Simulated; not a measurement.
Reactions of `[F][AlH][SH]`.

Program: an electronic-structure code. Geometries: PBE0-D4/def2-TZVP. ΔE: electronic, gas phase. CBS: MP2 limit from def2 TZ/QZ plus the TZ coupled-cluster correction, frozen cores. Small cases extrapolate CCSD(T) itself. Functionals use def2-TZVPP. B3LYP here is the variant with VWN-RPA as its local correlation; programs differ in this. No spin–orbit coupling; open shells (•) take unrestricted orbitals. Spin–orbit coupling would lower the free atoms: a little for Al, F, S. Elements past krypton have def2 core potentials. Bonds to In, Sn are less sure, by a few kJ/mol each and by 10 to 20 or more in all where they break to atoms, as the def2 sets lack core-valence functions. One conformer a species, not always the lowest.

| reaction | r2SCAN-D4 (kcal/mol) | B3LYP-D4 (kcal/mol) | B2PLYP (kcal/mol) |
| --- | --- | --- | --- |
| `[F][AlH][SH]` → Al• + F• + 2 H• + S• | 385.1 | 378.9 | 377.6 |
| `[F][AlH][SH]` + `BCO[SiH2][AlH2]` → `BC[O][Al]([F])[SH]` + `[AlH2][SiH3]` | -15.5 | -14.6 | -15.1 |
| `[F][AlH][SH]` + `[OH][SnH2][SH]` → `[SH][AlH][SH]` + `[OH][SnH2][F]` | 16.4 | 17.3 | 17.6 |
| `[F][AlH][SH]` → `[F][AlH]`• + `[SH]`• | 95.6 | 93.8 | 94.9 |
| `[F][AlH][SH]` + `[SiH3][SiH]1CBC1` → `[F][Al]([SiH3])[SH]` + `B1C[SiH2]C1` | -1.4 | -1.2 | -1.8 |
| `[F][AlH][SH]` + SiH₄ → `[SiH3][AlH][SH]` + H–F | 42.8 | 43.5 | 45.2 |
| `[F][AlH][SH]` + `C[O][In]([SH])[O]C` → `[F][Al]([SH])[SH]` + `C[O][InH][O]C` | -7.9 | -6.8 | -6.6 |
| `[F][AlH][SH]` + H₂O → `[OH][AlH][SH]` + H–F | 11.9 | 11.9 | 12.0 |
| `[F][AlH][SH]` + `N[SiH2]N` → `N[SiH2][NH][AlH][F]` + H₂S | 3.3 | 2.2 | 2.5 |
| `[F][AlH][SH]` + `CB(C)C=O` → `O=[CH][AlH][F]` + `CB(C)S` | 11.9 | 10.6 | 10.7 |

(1) Give the CCSD(T)/CBS values in the same order. (Best estimate.)

Largest T1 diagnostic: 0.018, for Al•.

Extrapolated directly: `[F][AlH][SH]` → Al• + F• + 2 H• + S•; `[F][AlH][SH]` → `[F][AlH]`• + `[SH]`•.

Results:

(1) The calculation gave: 386.8, -14.5, 17.7, 99.7, -1.3, 42.4, -6.3, 11.9, 2.6, 10.9 kcal/mol.

Wall times of runs on species here (2 to 14 atoms): PBE0-D4/def2-TZVPP single point (26 runs), 0.15 to 8 s each on 2 to 4 threads, plus one NVIDIA H100 GPU for one of the runs; PBE0-D4/def2-TZVP vibrational analysis (22 runs), 0.8 s to 4.7 min each on 2 to 4 threads, plus one NVIDIA H100 GPU for one of the runs. They ran on various AMD EPYC, Arm Neoverse and Intel Xeon processors (where recorded). Some hosts and some GPUs were shared with other jobs. The program was a development build.
